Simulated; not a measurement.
Q: The einsteinium ion Es60+, configuration [Kr] 4d1 5s2 (not the ground configuration). Method: scalar-relativistic Kohn-Sham, PBE, spin-polarised, spherical densities, point nucleus; open shells are filled with parallel spins first (spin-orbit coupling, left out, can overturn this in heavy ions); computed with a radial shooting solver on a logarithmic mesh with Libxc functionals. Some entries of the table are withheld. Estimate them.

orbital,occ.,eigenvalue (hartree),r(max) (bohr)
1s up,1,-5252.761,0.007035
1s down,1,-5252.760,0.007035
2s up,1,-1116.267,0.04286
2s down,1,-1116.203,0.04286
2p up,3,-924.5343,0.03755
2p down,3,-924.4773,0.03755
3s up,1,-380.3728,0.1213
3s down,1,-380.3392,0.1213
3p up,3,-327.5462,0.1258
3p down,3,-327.5083,0.1258
3d up,5,-288.7050,0.1029
3d down,5,-288.6483,0.1029
4s up,1,-178.6116,(1)
4s down,1,-178.4341,(2)
4p up,3,-159.2472,0.2741
4p down,3,-159.0735,0.2740
4d up,1,-143.7910,(3)
4d down,0,-143.6175,(4)
5s up,1,-102.7396,0.4593
5s down,1,-102.6757,0.4595

A: 
(1) 4s up r(max) (bohr): 0.2578
(2) 4s down r(max) (bohr): 0.2577
(3) 4d up r(max) (bohr): 0.2689
(4) 4d down r(max) (bohr): 0.2688

Cost: the calculation behind this took 0.38 s of wall time on one thread (processor not recorded).
